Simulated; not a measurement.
F IX, 1 electrons, occupied as 1s1.

Method: Dirac Kohn-Sham, PBE, spin-unpolarised, spherical densities, point nucleus; computed with a radial shooting solver on a logarithmic mesh with Libxc functionals.

Energy parts (Ry):
part                      energy
total                  -80.07353
kinetic                 80.21390
electron-nucleus      -161.29485
Hartree                  5.58447
exchange-correlation    -4.57706

Orbitals (lengths in bohr, moments of r in powers of bohr; r(90%) holds 90 % of the orbital's charge):
1s1/2: occ. 1; eigenvalue (Ry) -75.70108; r(90%) 0.299

The highest occupied level is 1s1/2 at -1030.0 eV. Summed over all electrons, <r^2> = 0.03781 bohr^2, which gives a Langevin (diamagnetic) susceptibility term of -0.0299 x 10^-6 cm^3/mol.

Timing: the run behind this took 0.03 s (wall time) on one thread (processor not recorded).
